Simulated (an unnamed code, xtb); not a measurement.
Two structures of C2H5B2−

Structure I is a singlet given by its coordinates and structure II is `BC#C[BH3-]`, a singlet. Both are isolated ions in the gas phase, relaxed with r2SCAN-D4/def2-SVPD.

I (Å):

```xyz
9

C    -0.5476   -0.6605    0.8608
C     1.4276    0.4515   -0.9273
B     0.4584   -0.0993   -0.0423
B    -2.0105   -0.4608    0.6652
H     1.8586    1.4500   -0.7892
H    -2.8478   -0.9376    1.4315
H    -0.2013   -1.2558    1.7220
H    -2.4571    0.1897   -0.2705
H     1.7880   -0.0778   -1.8171
```

Close contacts (Å): C1–B3 1.46, C1–B4 1.49, C2–B3 1.42, C1–H7 1.10, C2–H5 1.10, C2–H9 1.10, B4–H6 1.23, B4–H8 1.22.

II (Å):

```csv
atom,x (Å),y (Å),z (Å)
C,0.0305,-0.9903,0.3012
C,-0.0958,0.2065,-0.0413
B,-0.2243,1.6998,-0.4569
B,0.1725,-2.4018,0.7028
H,-1.1060,2.2742,0.1946
H,-0.0885,-2.7805,1.8324
H,0.5576,-3.2584,-0.0755
H,0.8643,2.2324,-0.1833
H,-0.4182,1.8179,-1.6734
```

Runs give these differences E(II) − E(I): GFN2-xTB −22.8 kcal/mol; HF/STO-3G −26.4 kcal/mol (at GFN2-xTB geometries); r2SCAN-D4/def2-SVPD//GFN2-xTB +6.9 kcal/mol.

Question: Estimate which is lower in electronic energy at CCSD(T)/def2-SVPD + ΔMP2/def2-TZVPPD, and by roughly how much.

Answer: The CCSD(T)/def2-SVPD + ΔMP2/def2-TZVPPD calculation puts structure I lower, by 6.5 kcal/mol.

How the difference moves with the method:

```csv
level,geometry,E(II) − E(I) (kcal/mol),departure from the last row (kcal/mol),"job, with rough time for the two"
GFN2-xTB,GFN2-xTB,−22.8,−29.3,optimisation
HF/STO-3G,GFN2-xTB,−26.4,−32.9,"single point, 0.34 s"
r2SCAN-D4/def2-SVPD//GFN2-xTB,GFN2-xTB,+6.9,+0.4,"single point, 5.7 s"
r2SCAN-D4/def2-SVPD,r2SCAN-D4/def2-SVPD,+6.4,−0.1,"optimisation, 53 s"
HF/def2-SVPD,r2SCAN-D4/def2-SVPD,+8.3,+1.8,part of the CCSD(T) run
MP2/def2-SVPD,r2SCAN-D4/def2-SVPD,+6.6,+0.1,part of the CCSD(T) run
CCSD(T)/def2-SVPD,r2SCAN-D4/def2-SVPD,+6.3,−0.2,single point
CCSD(T)/def2-SVPD + ΔMP2/def2-TZVPPD,r2SCAN-D4/def2-SVPD,+6.5,,"single point, 47 s"
```

GFN2-xTB, HF/STO-3G put the two in the other order. The largest departure from CCSD(T)/def2-SVPD + ΔMP2/def2-TZVPPD is that of HF/STO-3G, 32.9 kcal/mol. The last row adds to CCSD(T) the change of the MP2 difference between the two basis sets, here +0.2 kcal/mol.

With harmonic frequencies from r2SCAN-D4/def2-SVPD (ideal gas, rigid rotor, one conformer each, 298.15 K, 1 atm): the zero-point term adds −3.1 kcal/mol; ΔH is +3.7 and ΔG +2.7 kcal/mol.

The correlated steps freeze 4 core orbitals. Run with the unnamed code, xtb 6.7.1; the last row on 2 threads of Arm Neoverse N1 on a shared host.
